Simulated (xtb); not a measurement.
Input for xtb:
```
$ xtb mol.xyz --gfn 2 --chrg 0 --uhf 1 --json

# file mol.xyz
22

C      3.95458458     0.54005173    -0.81426712
O      3.29792334    -0.57265350    -0.38070668
C      1.89713087    -0.51733289    -0.42104482
C      1.34177247     0.39623132     0.69245898
O     -0.03291691     0.64742175     0.57505320
C     -0.86611075    -0.41172288     0.99382332
C     -2.31785136     0.00564987     0.78912803
O     -2.69696075    -0.29665777    -0.53153265
C     -3.98335874     0.16411432    -0.85195788
H      5.02065834     0.43022957    -0.80922714
H      3.46792314     1.18958572    -1.52169950
H      1.54282694    -0.13816912    -1.38924016
H      1.55389367    -1.54621178    -0.28827200
H      1.58253291    -0.03664954     1.67449105
H      1.83172198     1.37115222     0.60795202
H     -0.68199352    -0.63029977     2.05681713
H     -0.68348550    -1.31910175     0.40591165
H     -2.40591963     1.08491275     0.97854974
H     -2.96680410    -0.53149007     1.49921393
H     -4.04986877     1.25548999    -0.76307065
H     -4.17069644    -0.12835266    -1.88287971
H     -4.74215675    -0.28792824    -0.19990064
```

Task: Give the partial charges in atom order at the level GFN2-xTB (xtb).

Result: C1 -0.02, O2 -0.24, C3 0.07, C4 0.07, O5 -0.31, C6 0.08, C7 0.08, O8 -0.31, C9 0.04, H10 0.05, H11 0.03, H12 0.05, H13 0.05, H14 0.03, H15 0.07, H16 0.03, H17 0.05, H18 0.05, H19 0.03, H20 0.03, H21 0.06, H22 0.03

Task: What dipole moment does GFN2-xTB give?

Result: 2.11 D

Task: Give the total energy at the level GFN2-xTB.

Result: -31.5666 Eh
